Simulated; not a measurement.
Md7+, 94 electrons, occupied as [Rn] 5f8. Method: non-relativistic Kohn-Sham, TPSS, spin-polarised, spherical densities, point nucleus; open shells are filled with parallel spins first (spin-orbit coupling, left out, can overturn this in heavy ions); meta-GGA in the generalised Kohn-Sham scheme; relativity is left out, which matters for an element this heavy; computed with a radial shooting solver on a logarithmic mesh with Libxc functionals.

Radial electron density D(r) = 4 pi r^2 rho(r):

r (bohr),D(r) (e/bohr),spin D(r)
0.001208,10.73,-2.79e-07
0.001396,13.78,-3.72e-07
0.001625,17.83,-5.08e-07
0.001876,22.60,-6.88e-07
0.002167,28.43,-9.42e-07
0.002523,35.87,-0.00000133
0.002913,44.22,-0.00000189
0.003392,54.44,-0.00000277
0.003917,65.34,-0.00000407
0.00456,77.87,-0.00000624
0.005266,90.23,-0.00000949
0.006131,103.0,-0.0000150
0.00708,114.1,-0.0000233
0.008177,123.1,-0.0000363
0.009519,129.3,-0.0000581
0.01099,131.7,-0.0000906
0.0128,130.6,-0.000144
0.01478,127.3,-0.000222
0.01721,123.7,-0.000347
0.01987,123.2,-0.000523
0.02313,128.5,-0.000780
0.02672,140.3,-0.00107
0.03086,157.2,-0.00130
0.03592,175.9,-0.00102
0.04149,188.4,0.000929
0.0483,190.9,0.00785
0.05578,183.2,0.0253
0.06493,171.4,0.0684
0.07499,166.1,0.154
0.0873,172.4,0.325
0.1008,184.6,0.600
0.1164,190.1,1.01
0.1356,177.7,1.57
0.1565,153.4,2.13
0.1822,133.7,2.54
0.2105,133.6,2.53
0.245,144.6,1.94
0.283,143.5,0.984
0.3294,117.6,0.105
0.3804,82.16,0.0935
0.4394,57.42,1.34
0.5115,51.30,3.85
0.5907,53.65,6.49
0.6877,50.30,8.35
0.7942,39.56,8.50
0.9246,27.24,7.14
1.068,19.39,5.13
1.243,14.55,3.01
1.436,10.78,1.49
1.658,6.938,0.564
1.93,3.429,0.128
2.229,1.341,0.00894
2.595,0.3675,-0.00730
2.997,0.07728,-0.00331
3.489,0.009884,-0.000651
4.029,0.0009057,-0.0000791

D(r) has 5 maxima, at r = 0.0113, 0.0460, 0.115, 0.263, 0.605 bohr, and minima at 0.0189, 0.0750, 0.196, 0.503 bohr, inside which lie 1.90, 11.40, 31.29, 62.17 electrons.

Cost: the calculation behind this needed 0.27 s on one thread (processor not recorded).
